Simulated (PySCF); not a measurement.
## Steps of a relaxation of Hg(CN)2

Hg(CN)2 (singlet). PySCF 2.14.0, RKS PBE0, Hg def2-SVP with ECP60, C def2-SVP, N def2-SVP; non-relativistic Hamiltonian with scalar-relativistic core potentials where named; density fitting; no spin-orbit coupling. Origin of the start: template. Columns: position (Å) and force (eV/Å). Energies are counted from the last step; some of the 14 steps are shown. Forces carry noise of the integration grid, about 0.01 to 0.03 eV/Å.

Run from Python with OMP_NUM_THREADS=2. Where DIIS fails, smearing, a level shift and second-order steps follow.
It took 26 s on 2 threads of Arm Neoverse V1, on a shared host, from the converged density of the start.

```xyz
5
step 0  E = 1.073 eV
Hg    0.0000    0.0000   -0.2259     0.00    0.00    2.17
C     1.8903    0.0000    0.6201     1.42    0.00   -0.84
N     2.9583    0.0000    1.0980    -1.07    0.00   -0.25
C    -1.8903    0.0000    0.6201    -1.42    0.00   -0.84
N    -2.9583    0.0000    1.0980     1.07    0.00   -0.25
```

```xyz
5
step 4  E = 0.071 eV
Hg    0.0000    0.0000    0.4348     0.00    0.00   -0.04
C     2.0068    0.0000    0.5399     1.24    0.00    0.52
N     3.1357    0.0000    0.8478    -1.10    0.00   -0.49
C    -2.0068    0.0000    0.5399    -1.24    0.00    0.52
N    -3.1357    0.0000    0.8478     1.10    0.00   -0.49
```

```xyz
5
step 9  E = 0.004 eV
Hg    0.0000    0.0000    0.5960     0.00    0.00   -0.01
C     2.0181    0.0000    0.6196     0.32    0.00    0.06
N     3.1790    0.0000    0.6875    -0.35    0.00   -0.06
C    -2.0181    0.0000    0.6196    -0.32    0.00    0.06
N    -3.1790    0.0000    0.6875     0.35    0.00   -0.06
```

**Question.** Where does the relaxation end?

**Answer.** It converges at step 13 in D∞h:
```xyz
5
step 13  E = 0
Hg    0.0000    0.0000    0.6427
C     2.0165    0.0000    0.6424
N     3.1767    0.0000    0.6412
C    -2.0165    0.0000    0.6424
N    -3.1767    0.0000    0.6412
```

**Question.** How did the contacts change?

**Answer.** 
```csv
contact,start (Å),end (Å)
Hg1–C2 (CN),2.071,2.017
Hg1–C4 (CN),2.071,2.017
```
